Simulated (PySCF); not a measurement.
HOMO energy and vertical ionisation energy

ωB97X-D3(BJ)/ma-def2-TZVP single points (PySCF) on relaxed neutral molecules. The ionisation energy is the difference of two SCF energies at the neutral's structure.

| molecule | −ε(HOMO) / eV | vertical ionisation energy / eV |
| --- | --- | --- |
| `C=[PH3]` (CH5P) | 7.78 | 7.69 |
| 2,3-dihydrothiophene, `C1=CSCC1` (C4H6S) | 8.16 | 8.06 |
| tetrahydrothiophene, `C1CCSC1` (C4H8S) | 8.60 | 8.47 |
| `C#C[P@H](C)=[Se]` (C3H5PSe) | 8.60 | 8.38 |
| triethylphosphine, `CCP(CC)CC` (C6H15P) | 8.64 | ? |
| trimethylphosphine sulfide, `CP(C)(C)=S` (C3H9PS) | 8.67 | 8.44 |
| dimethylphosphine, `CPC` (C2H7P) | 9.10 | 9.09 |
| tert-butylphosphine, `CC(C)(C)P` (C4H11P) | 9.45 | 9.32 |
| 1-phosphapropyne, `CC#P` (C2H3P) | 9.79 | 9.83 |

Fit a straight line to the complete rows and predict the ionisation energy of `CCP(CC)CC` (C6H15P).

IE = -0.631 + 1.06·(−ε) (8 points, rms 0.08 eV, correlation 0.993). At 8.64 this gives 8.53 eV; the calculation itself gave 8.32 eV, so the fit is off by 0.21.

Time and hardware: 9 timed runs behind this (inputs of 6 to 22 atoms) took 3.8 to 21 min of wall time each (median 15 min), on one thread of various AMD EPYC, Arm Neoverse and Intel Xeon processors. The hosts were shared with other jobs, which can slow a run.
